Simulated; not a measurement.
Program: an electronic-structure code. Geometries: PBE0-D4/def2-TZVP. ΔE: electronic, gas phase. CBS: MP2 limit from def2 TZ/QZ plus the TZ coupled-cluster correction, frozen cores. This one scheme is used for every species. Functionals use def2-TZVPP. B3LYP here is the variant with VWN-RPA as its local correlation; programs differ in this. One conformer a species, not always the lowest.

Consider the ligand exchange at a B–C bond: `CB/C=C/[SiH3]` + NH₃ → `CBN` + `C=C[SiH3]`.

```csv
level,ΔE (kJ/mol)
PBE-D4,-119.3
PBE0-D4,-120.0
B3LYP-D4,-121.7
ωB97M-V,-123.7
r2SCAN,-122.5
HF/def2-TZVPP,-125.8
MP2/def2-TZVPP,-120.1
HF/def2-QZVPP,-125.4
```

Task: What does CCSD(T)/CBS give? (Estimate.)

Result: the program gave: -118.7 kJ/mol. The listed levels differ from it by -0.6, -1.3, -3.0, -5.0, -3.8, -7.1, -1.4, -6.7 kJ/mol.

Largest T1 diagnostic among the species: 0.011.

The D4 term adds +5.0 kJ/mol with B3LYP and +3.1 kJ/mol with PBE0; it sums over pairs of atoms, weighted by their polarisabilities, and B3LYP, whose exchange is more repulsive, gets the larger term. In def2-TZVPP, CCSD(T) changes the Hartree–Fock value by +5.0 kJ/mol (the triples alone add +1.3 kJ/mol) and MP2 changes it by +5.7 kJ/mol.

CCSD(T)/CBS has its own doubt, a few kJ/mol and more with outer-core shells, so smaller differences from it don't rank the levels.

Wall-clock times of runs on species here (4 to 14 atoms): PBE0-D4/def2-TZVPP single point (4 runs), 0.46 to 6 s each on 2 to 4 threads; PBE0-D4/def2-TZVP vibrational analysis (3 runs), 7.5 to 65 s each on 2 threads. They ran on AMD EPYC 7R13 or Arm Neoverse V1 (where recorded). Some hosts were shared with other jobs. The program was a development build.
